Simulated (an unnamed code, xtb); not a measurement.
One start, two levels: H9Si4 (intended: SMILES [SiH2][SiH2][SiH2][SiH3]), torsions set: Si1-Si2-Si3-Si4 = 120 deg, Si2-Si3-Si4-H11 = 0 deg.

```xyz
13

Si    -1.1049     2.4388    -1.4545
Si    -1.1063     0.2385    -0.8719
Si     0.9251    -0.5912    -0.1064
Si     0.9960    -1.4573     2.0347
H     -0.0231     2.9427    -2.3133
H     -2.3014     3.1576    -1.8982
H     -2.1187     0.0945     0.1973
H     -1.6167    -0.6871    -1.9085
H      1.4144    -1.5854    -1.0777
H      1.9029     0.5047    -0.2293
H     -0.3026    -1.3884     2.7114
H      1.3724    -2.8734     2.0034
H      1.9631    -0.7937     2.9129
```
Charge 0, spin multiplicity 2.

With GFN2-xTB (xtb 6.7.1) the first stationary point (minimum) lies 8.40 kJ/mol below the start; the intended bonds are there.

Question: What does B3LYP (VWN5)/def2-TZVP, unrestricted as run in the unnamed code give from the same start?

Answer: The same connectivity: the first stationary point (minimum) lies 23.12 kJ/mol below the start; the intended bonds are there; point group C1.
Bonds (Å): Si1–Si2 2.340, Si1–H5 1.486, Si1–H6 1.487, Si2–Si3 2.354, Si2–H7 1.486, Si2–H8 1.490, Si3–Si4 2.353, Si3–H9 1.487, Si3–H10 1.487, Si4–H11 1.484, Si4–H12 1.484, Si4–H13 1.484; angles (°): Si2–Si1–H5 113.8, Si2–Si1–H6 114.8, H5–Si1–H6 109.5, Si1–Si2–Si3 111.4, Si1–Si2–H7 108.1, Si1–Si2–H8 111.6, Si3–Si2–H7 109.3, Si3–Si2–H8 109.0, H7–Si2–H8 107.3, Si2–Si3–Si4 112.3, Si2–Si3–H9 109.0, Si2–Si3–H10 109.1, Si4–Si3–H9 109.3, Si4–Si3–H10 109.4 (the first ones only). GFN2-xTB: This xTB method has no spin polarisation; the multiplicity only sets the occupations.
B3LYP (VWN5): Another start of this set ends 4.32 kJ/mol lower at this level (same bonds; that end against this one: another conformation, H–Si–Si–Si torsions 58/59/61° against 54/57/58/59/60°; Cs).
B3LYP (VWN5): <S²> = 0.75. Bonds are judged by distance (1.2 times the sum of covalent radii, 1.32 for bridging hydrogen, 1.5 where pieces are held stiffly; atoms across a flat four-ring of two O, N, S or halogen bridges, and doubly bridged s-block atoms, are not joined).
